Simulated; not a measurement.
Md3+, configuration [Rn] 5f12. Calculated with a radial shooting solver on a logarithmic mesh with Libxc functionals: non-relativistic Kohn-Sham, TPSS, spin-polarised, spherical densities, point nucleus; open shells are filled with parallel spins first (spin-orbit coupling, left out, can overturn this in heavy ions); meta-GGA in the generalised Kohn-Sham scheme; relativity is left out, which matters for an element this heavy.

Unscreened Slater integrals over Kohn-Sham orbitals (eV). They are taken over the spin-up orbitals.

\begin{tabular}{lr}
integral & value \\ \hline
F0(5f,5f) & 25.704 \\
F2(5f,5f) & 12.894 \\
F4(5f,5f) & 8.4794 \\
F6(5f,5f) & 6.2513 \\
F0(5f,6p) & 17.754 \\
F2(5f,6p) & 6.9224 \\
G2(5f,6p) & 3.5089 \\
G4(5f,6p) & 2.7314 \\
F0(5f,6s) & 19.240 \\
G3(5f,6s) & 3.9190 \\
F0(6p,6p) & 15.066 \\
F2(6p,6p) & 8.3004 \\
F0(6p,6s) & 15.814 \\
G1(6p,6s) & 10.954 \\
F0(6s,6s) & 16.723 \\
\end{tabular}

Derived for the open shells (J is the average intra-shell exchange parameter used in DFT+U). 5f: F4/F2 = 0.658, F6/F2 = 0.485, J = (286 F2 + 195 F4 + 250 F6)/6435 = 1.073 eV.

Run time: the calculation behind this took 0.21 s of wall time on one thread (processor not recorded).
